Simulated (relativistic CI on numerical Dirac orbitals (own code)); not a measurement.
## Crystal-field levels of Db4+, 6d

Calculated by Dirac-Coulomb-Breit CI, KLI orbitals optimised for each configuration, model QED, valence Slater integrals scaled by 0.9, one configuration in a parametric crystal field (own radial code).

Field parameters in Wybourne normalisation: Oh B⁴₀ = 21Dq, B⁴₄ = √(5/14) B⁴₀. The field is a parameter set, without covalency.

S is read from ⟨S²⟩ = S(S + 1).

Levels (cm⁻¹, degeneracy): 0 (4), 7259 (2), 43446 (4).

(1) Which field gives this pattern?
A. Oh, 10Dq = 39900 cm⁻¹
B. Oh, 10Dq = 24700 cm⁻¹
C. Oh, 10Dq = 17100 cm⁻¹
D. Oh, 10Dq = 9500 cm⁻¹

## Answers

(1) A. Oh, 10Dq = 39900 cm⁻¹, ground level with S = 0.50.
